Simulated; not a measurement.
System: BNH2F, charge 0, doublet. BNH2F (SMILES N[B]F, doublet).
B3LYP-D3(BJ)/def2-TZVP minimum from the program:
```xyz
5

B      0.4912    -0.2001    -0.0706
F      0.0015    -0.4925     1.1291
N     -0.2125     0.5390    -1.0083
H     -1.1418     0.9009    -0.8365
H      0.1597     0.7590    -1.9148
```
Charge 0, spin multiplicity 2.

Atomisation energy term by term, kcal/mol (programs: the program). UHF or UKS for unpaired electrons; spin-orbit terms are left out. Correlated methods leave the cores frozen. Rows without X2C or -DK are non-relativistic. CBS(X,Y): correlation extrapolated as X^-3, Hartree-Fock from the larger set (Q,5: extrapolated as (X+1)exp(-9√X)). A bracket is a step between two methods taken in the basis named. '+ core + X2C': CCSD(T) terms for core correlation (cc-pwCVTZ) and scalar relativity (cc-pVTZ-DK). Where a partner has so few electrons that a lower coupled-cluster level is exact, that level stands in.

```
term                                                basis  kcal/mol
-----------------------  --------------------------------  --------
Hartree-Fock                         CBS(cc-pVQZ,cc-pV5Z)    324.89
CCSD correlation                     CBS(cc-pVQZ,cc-pV5Z)    112.39
(T)                                  CBS(cc-pVQZ,cc-pV5Z)      8.17
CCSDT(Q) - CCSD(T)                                cc-pVDZ      0.56
core correlation                                cc-pwCVTZ      2.03
scalar relativity                         X2C, cc-pVTZ-DK     -0.55
minus zero-point energy  B3LYP-D3(BJ)/def2-TZVP, harmonic    -19.69
sum: D0                                                       427.8
```
